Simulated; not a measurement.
```yaml
crystal:
  periodic: [false, false, false]
  atoms:
    - {symbol: Hf, position_ang: [0.689958, 0.009154, 0.002805]}
    - {symbol: C, position_ang: [-1.355181, 0.183343, 1.472218]}
    - {symbol: C, position_ang: [-0.457212, 1.191111, 1.923894]}
    - {symbol: C, position_ang: [0.676395, 0.540556, 2.507431]}
    - {symbol: C, position_ang: [0.482472, -0.860526, 2.402562]}
    - {symbol: C, position_ang: [-0.762609, -1.089284, 1.738623]}
    - {symbol: H, position_ang: [-2.333035, 0.353975, 1.007378]}
    - {symbol: H, position_ang: [-0.605594, 2.275270, 1.845884]}
    - {symbol: H, position_ang: [1.555551, 1.040107, 2.930096]}
    - {symbol: H, position_ang: [1.184383, -1.633428, 2.734125]}
    - {symbol: H, position_ang: [-1.197742, -2.069932, 1.507634]}
    - {symbol: C, position_ang: [-1.184072, -0.640338, -1.543582]}
    - {symbol: C, position_ang: [-0.010655, -1.180480, -2.137703]}
    - {symbol: C, position_ang: [0.820189, -0.093771, -2.546356]}
    - {symbol: C, position_ang: [0.145077, 1.119586, -2.230675]}
    - {symbol: C, position_ang: [-1.084696, 0.789813, -1.593344]}
    - {symbol: H, position_ang: [-2.024468, -1.217939, -1.139856]}
    - {symbol: H, position_ang: [0.230306, -2.244879, -2.237809]}
    - {symbol: H, position_ang: [1.813718, -0.179056, -3.002661]}
    - {symbol: H, position_ang: [0.523965, 2.131405, -2.412025]}
    - {symbol: H, position_ang: [-1.835844, 1.506219, -1.238826]}
    - {symbol: Br, position_ang: [2.334219, 2.000216, 0.027418]}
    - {symbol: Br, position_ang: [2.394884, -1.931130, -0.017221]}
basis:
  gaussian: {orbitals: def2-TZVP}
magnetization: {spin_polarized: true, initial_magnetization: 2}
hamiltonian: {xc: pbe0, dispersion: d4}
scf: {omitted_lower_state_checks: [starts]}
output: {orbitals: {seedname: orbitals}}
```

```sh
$ dft run in.yaml --threads 4 --pin off --events-out ev --progress --plain --max-ram 6963MiB
```

(1) Does this run fit into the memory that it is given?

## Answers

(1) No. It has 506 basis functions, and the program plans for 10 GiB where 7 GiB are given.

Timing: the PBE0-D4/def2-TZVP single point behind this (23 atoms in its input) lasted 16 s of wall time on 4 threads of Arm Neoverse V1. The host was shared, and the program was a development build.
